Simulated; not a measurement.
Input (RI-MP2/def2-TZVPPD):
A basis named .json is the Basis Set Exchange file of that set.

Input:
```yaml
crystal:
  periodic: [false, false, false]
  atoms:
    - {symbol: W, position_ang: [0.00432352, -0.01620327, 0.00235466]}
    - {symbol: H, position_ang: [0.67534237, 1.52778282, 0.42717042]}
    - {symbol: H, position_ang: [-0.32034178, 0.43507741, 1.64420452]}
    - {symbol: H, position_ang: [-0.88043414, -1.41661366, 0.71390872]}
    - {symbol: H, position_ang: [1.63469902, -0.19174819, -0.61143174]}
    - {symbol: H, position_ang: [-0.03956297, 1.07968962, -1.34364703]}
    - {symbol: H, position_ang: [-1.38964281, -0.23514632, -1.00444950]}
basis:
  gaussian:
    orbitals: def2-TZVPPD.json
    fitting: {mean_field: def2-universal-jkfit, correlation: def2-TZVPPD-RIFIT.json}
magnetization: {spin_polarized: false}
correlation: {method: mp2, electrons: outside_noble_gas}
```

Output:

```
Functional definition: HF
integrals: 0.09 GiB planned
335 factors; integrals over basis functions are off by at most 1.1e0 eV
mean field: 0.25 GiB planned
mean field evaluation 1: about -1894.9296 eV, gradient 2.4e1 eV
mean field evaluation 2: about -1895.8667 eV, gradient 1.6e1 eV
mean field evaluation 4: about -1896.5220 eV, gradient 7.8e-1 eV
mean field evaluation 8: about -1896.5323 eV, gradient 2.9e-6 eV
mean field -1896.53232502 eV, -69.6962774287 hartree, gradient 2.9e-6 eV, S^2 0.000000; 0 other end points of the search recorded, 0 dependent functions left out
4 core orbitals not correlated
427 factors; their error is unknown
reference -1896.53232502 eV, -69.6962774287 hartree; 6, 6 occupied and 151, 151 virtual orbitals, 427 factors
second order -7.99922445 eV of doubles, -0.00000000 eV of singles
Total energy: -1904.53154947 eV, -69.9902435051 hartree
```
